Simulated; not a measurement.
Results of a calculation; reference values are marked as such.
Db V, configuration [Rn] 5f14 7d1 (not the ground configuration).

Code: a radial shooting solver on a logarithmic mesh with Libxc functionals. Model: Dirac Kohn-Sham, PBEsol, spin-unpolarised, spherical densities, point nucleus; open shells fill j = l - 1/2 first.

Energy parts (eV):
| part | energy |
|---|---|
| total | -1082470.49 |
| kinetic | 1466174.39 |
| electron-nucleus | -2921493.50 |
| Hartree | 389388.30 |
| exchange-correlation | -16539.68 |

Orbitals (lengths in bohr, moments of r in powers of bohr; r(90%) holds 90 % of the orbital's charge):
| orbital | occ. | eigenvalue (eV) | r(90%) | <1/r> | <r^2> |
|---|---|---|---|---|---|
| 1s1/2 | 2 | -161810.8 | 0.0208 | 161.9 | 0.0001743 |
| 2s1/2 | 2 | -31917.89 | 0.0727 | 42.30 | 0.002511 |
| 2p1/2 | 2 | -30872.48 | 0.0621 | 42.03 | 0.001672 |
| 2p3/2 | 4 | -23282.87 | 0.0784 | 26.61 | 0.002826 |
| 3s1/2 | 2 | -8415.962 | 0.177 | 15.01 | 0.01644 |
| 3p1/2 | 2 | -7947.862 | 0.169 | 14.85 | 0.01456 |
| 3p3/2 | 4 | -6139.289 | 0.199 | 10.74 | 0.02057 |
| 3d3/2 | 4 | -5452.167 | 0.177 | 10.65 | 0.01517 |
| 3d5/2 | 6 | -5120.431 | 0.185 | 9.959 | 0.01671 |
| 4s1/2 | 2 | -2339.949 | 0.368 | 6.407 | 0.07446 |
| 4p1/2 | 2 | -2122.689 | 0.367 | 6.274 | 0.07314 |
| 4p3/2 | 4 | -1620.976 | 0.424 | 4.871 | 0.09810 |
| 4d3/2 | 4 | -1293.695 | 0.423 | 4.702 | 0.09437 |
| 4d5/2 | 6 | -1207.845 | 0.438 | 4.458 | 0.1017 |
| 4f5/2 | 6 | -776.6489 | 0.425 | 4.232 | 0.08964 |
| 4f7/2 | 8 | -752.1304 | 0.433 | 4.141 | 0.09295 |
| 5s1/2 | 2 | -595.6969 | 0.726 | 2.930 | 0.2968 |
| 5p1/2 | 2 | -503.8526 | 0.750 | 2.808 | 0.3136 |
| 5p3/2 | 4 | -367.9485 | 0.869 | 2.264 | 0.4207 |
| 5d3/2 | 4 | -237.5360 | 0.956 | 2.049 | 0.4945 |
| 5d5/2 | 6 | -217.8232 | 0.996 | 1.948 | 0.5363 |
| 5f5/2 | 6 | -70.4994 | 1.36 | 1.494 | 0.9145 |
| 5f7/2 | 8 | -67.1268 | 1.40 | 1.452 | 0.9659 |
| 6s1/2 | 2 | -129.3618 | 1.56 | 1.241 | 1.358 |
| 6p1/2 | 2 | -100.0990 | 1.72 | 1.122 | 1.619 |
| 6p3/2 | 4 | -76.1919 | 2.04 | 0.9032 | 2.293 |
| 7d3/2 | 1 | -20.3366 | 5.71 | 0.3117 | 18.57 |
| 7d5/2 | 0 | -19.8348 | 5.84 | 0.3054 | 19.45 |

The highest occupied level is 7d3/2 at -20.337 eV. The density falls to 0.001 e/bohr^3 at r = 4.75 bohr. Summed over all electrons, <r^2> = 58.30 bohr^2, which gives a Langevin (diamagnetic) susceptibility term of -46.2 x 10^-6 cm^3/mol.

Run time: the run behind this took 0.31 s of wall time on one thread (processor not recorded).
